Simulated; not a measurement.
Reactions of C2H7AlSe, SMILES `[CH3][AlH][Se]C`.

Isolated molecules relaxed with PBE0-D4/def2-TZVP; ΔE leaves out vibrations. CBS: MP2 limit from def2 TZ/QZ plus the TZ coupled-cluster correction, frozen cores. This one scheme is used for every species. def2 core potentials past Kr. For Ga, Ge, I, Se outer-core shells are correlated without core-valence functions, which leaves a few kJ/mol of doubt a bond. Scalar relativity is left out up to krypton. One conformer a species, not always the lowest.

| reaction | CCSD(T)/CBS(def2) (kcal/mol) |
| --- | --- |
| `[CH3][AlH][Se]C` + H₂O → `[CH3][AlH][OH]` + `C[SeH]` | -3.8 |
| `[CH3][AlH][Se]C` + `C=CI` → `C[Se][AlH2]` + `C=C(C)I` | 6.2 |
| `[CH3][AlH][Se]C` + `S=C[CH2][GeH3]` → `C[Se]CC=S` + `[CH3][AlH][GeH3]` | 28.0 |
| `[CH3][AlH][Se]C` + `[SiH3][SiH2][SeH]` → `C[Se][SiH3]` + `[CH3][AlH][SiH2][SeH]` | 14.8 |
| `[CH3][AlH][Se]C` + `ClC1C[SiH2]1` → `C[Si@H]1C[C@H]1Cl` + `C[Se][AlH2]` | ? |
| `[CH3][AlH][Se]C` + `[CH3][GeH3]` → `[CH3][GeH2][Se]C` + `[CH3][AlH2]` | 15.9 |
| `[CH3][AlH][Se]C` + `[GaH3]` → `C[Se][GaH2]` + `[CH3][AlH2]` | ? |
| `[CH3][AlH][Se]C` + `N#CCCl` → `C[Se]CC#N` + `[CH3][AlH][Cl]` | -22.9 |
| `[CH3][AlH][Se]C` + propene → `C=[C](C)[AlH][CH3]` + `C[SeH]` | ? |
| `[CH3][AlH][Se]C` + `C[SiH2]C(O)O` → `C[Se]C(O)O` + `[CH3][AlH][SiH2]C` | 32.8 |

Fill in the missing values. (Best estimate.)

The calculation gave: `[CH3][AlH][Se]C` + `ClC1C[SiH2]1` → `C[Si@H]1C[C@H]1Cl` + `C[Se][AlH2]`: -0.9 kcal/mol; `[CH3][AlH][Se]C` + `[GaH3]` → `C[Se][GaH2]` + `[CH3][AlH2]`: +1.7 kcal/mol; `[CH3][AlH][Se]C` + propene → `C=[C](C)[AlH][CH3]` + `C[SeH]`: +29.6 kcal/mol.

Largest T1 diagnostic: 0.015, for `S=C[CH2][GeH3]`.

Wall-clock times of runs on species here (3 to 14 atoms): PBE0-D4/def2-TZVP relaxation (28 runs), 0.8 s to 3.3 min each; PBE0-D4/def2-TZVP vibrational analysis (22 runs), 0.8 s to 7.1 min each. They ran on 2 to 4 threads of various Arm Neoverse and Intel Xeon processors (where recorded). Some hosts were shared, so the times are rough. The program was a development build.
